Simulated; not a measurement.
The numbers below are computed, except where a source is named.
All-electron atom: Re4+ in [Xe] 4f14 5d3.

Level of theory: Dirac Kohn-Sham, PBE, spin-unpolarised, spherical densities, finite nucleus; open shells fill j = l - 1/2 first; Fermi nuclear charge, rms radius 5.3698 fm (a radial shooting solver on a logarithmic mesh with Libxc functionals).

Energy parts (hartree):
| part | energy |
|---|---|
| total | -16711.6557 |
| kinetic | 18889.2119 |
| electron-nucleus | -41684.7876 |
| Hartree | 6415.4835 |
| exchange-correlation | -331.5636 |

Orbitals (lengths in bohr, moments of r in powers of bohr; <r^-3> diverges for s and p1/2; r(max) is where P^2 peaks):
orbital,occ.,eigenvalue (hartree),<r^2>,<r^-3>,<1/r>,r(max)
1s1/2,2,-2630.397,0.0004481,-,88.71,0.01124
2s1/2,2,-457.1171,0.006819,-,21.63,0.06473
2p1/2,2,-437.5602,0.004859,-,21.60,0.04802
2p3/2,4,-384.6553,0.006057,17110,18.04,0.05496
3s1/2,2,-107.0768,0.04448,-,7.942,0.1822
3p1/2,2,-98.32539,0.04075,-,7.858,0.1705
3p3/2,4,-86.83597,0.04730,3891,6.936,0.1847
3d3/2,4,-72.10518,0.03659,674.2,6.831,0.1445
3d5/2,6,-69.61099,0.03838,570.6,6.614,0.1485
4s1/2,2,-23.63281,0.2193,-,3.342,0.4131
4p1/2,2,-19.97740,0.2256,-,3.232,0.4125
4p3/2,4,-17.29721,0.2604,908.7,2.911,0.4423
4d3/2,4,-11.28843,0.2821,138.6,2.699,0.4382
4d5/2,6,-10.79314,0.2951,114.8,2.622,0.4475
4f5/2,6,-3.22949,0.4087,21.62,2.183,0.4144
4f7/2,8,-3.13695,0.4213,20.59,2.152,0.4192
5s1/2,2,-4.73512,1.190,-,1.314,0.9372
5p1/2,2,-3.61819,1.419,-,1.191,1.000
5p3/2,4,-3.20112,1.660,139.8,1.082,1.080
5d3/2,3,-1.70165,2.863,12.93,0.8144,1.328
5d5/2,0,-1.65639,3.001,10.60,0.7928,1.361

The highest occupied level is 5d3/2 at -46.304 eV. For comparison, the ionisation energy in NIST's Atomic Spectra Database is 52 eV (theoretical). In exact Kohn-Sham theory the highest level is minus the ionisation energy, but local and semilocal functionals leave it too shallow, through self-interaction and a potential that decays too fast; potentials with the right tail come closer. Summed over all electrons, <r^2> = 31.88 bohr^2, which gives a Langevin (diamagnetic) susceptibility term of -25.3 x 10^-6 cm^3/mol.

Beside tabulated values, note that spin-unpolarised runs miss the spin-polarisation part of the exchange energy of open shells.

The calculation behind this took 0.18 s on one thread (processor not recorded).
